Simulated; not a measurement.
Cost and result for the atomization energy of C$_{2}$H$_{7}$NSi$_{2}$ (`N=C=C[SiH2][SiH3]`) (12 atoms, 11 bonds).

```xyz
12

N    -2.9189    1.3264    0.3289
C    -1.9802    0.8560   -0.2823
C    -0.8897    0.4103   -0.8491
Si    0.1197   -0.9272   -0.0572
Si    2.2535   -0.1321    0.4906
H    -3.8398    0.9321    0.1600
H    -0.5886    0.8615   -1.7892
H    -0.5921   -1.3828    1.1670
H     0.2591   -2.0882   -0.9817
H     2.1565    0.9578    1.4981
H     2.9172    0.4090   -0.7278
H     3.1034   -1.2229    1.0427
```

The species carries charge 0 and has multiplicity 1. The geometry is a stationary point of PBE0-D4/def2-TZVP. It is one conformer, not always the lowest. Program: an electronic-structure code. All runs use 4 threads of an Intel Xeon 6975P-C on a shared host. Times are those of one run each, without the atoms' runs, and a repeat can differ threefold. Electronic energies, without spin–orbit coupling; frozen cores. CCSD(T)/CBS adds CCSD(T) − MP2 in def2-TZVPP to the MP2 limit, and its time is that of the two runs behind it. T1 = 0.015. B3LYP takes the VWN-RPA correlation (the form of Gaussian; ORCA's B3LYP/G).

CCSD(T)/CBS is a level of theory with its own doubt, some kJ/mol a heavy atom from the limit and from the frozen cores, so smaller differences don't rank the functionals.

| level | functions | wall time | atomization (kJ/mol) | difference from CCSD(T)/CBS | per bond |
| --- | --- | --- | --- | --- | --- |
| LDA (SPW92)/def2-TZVPP | 275 | 0.9 s | 4837.5 | 597.3 | 54.3 |
| revPBE-D4/def2-TZVPP | 275 | 1.4 s | 4246.4 | 6.2 | 0.6 |
| PBE-D4/def2-TZVPP (with forces) | 275 | 1.6 s | 4338.1 | 97.9 | 8.9 |
| CAM-B3LYP-D4/def2-TZVPP | 275 | 2.3 s | 4273.5 | 33.3 | 3.0 |
| r2SCAN-D4/def2-TZVPP (with forces) | 275 | 2.5 s | 4266.5 | 26.3 | 2.4 |
| CCSD(T)/def2-SVP | 113 | 2.8 s | 3981.6 | -258.6 | -23.5 |
| B3LYP-D4/def2-TZVPP (with forces) | 275 | 2.9 s | 4272.9 | 32.7 | 3.0 |
| PBE-QIDH/def2-TZVPP | 275 | 3.4 s | 4210.3 | -29.9 | -2.7 |
| B2PLYP/def2-TZVPP | 275 | 3.5 s | 4209.8 | -30.4 | -2.8 |
| ωB97X-V/def2-TZVPP | 275 | 4.5 s | 4277.9 | 37.7 | 3.4 |
| MP2/def2-QZVPP | 521 | 15 s | 4230.2 | -10.0 | -0.9 |
| CCSD(T)/def2-TZVPP | 275 | 46 s | 4122.9 | -117.3 | -10.7 |
| CCSD(T)/CBS(def2) | – | 61 s | 4240.2 | 0.0 | 0.0 |

From BLYP to BHLYP (50 % exact exchange), in def2-TZVPP and without D4, the atomization energy moves by −97.9 kJ/mol: exact exchange takes away binding that semilocal exchange gives to molecules. Leaving LDA and LC-ωPBE aside and taking each functional with its dispersion term where it has one, the values, not all of them listed here, spread over 187.3 kJ/mol, from BHLYP-D4 to PBE-D4. LDA lies +525.2 kJ/mol from PBE without D4, its usual overbinding. The D4 term adds +41.6 kJ/mol with B3LYP and +22.1 kJ/mol with PBE0; it sums over pairs of atoms, weighted by their polarisabilities, and B3LYP, whose exchange is more repulsive, gets the larger term.
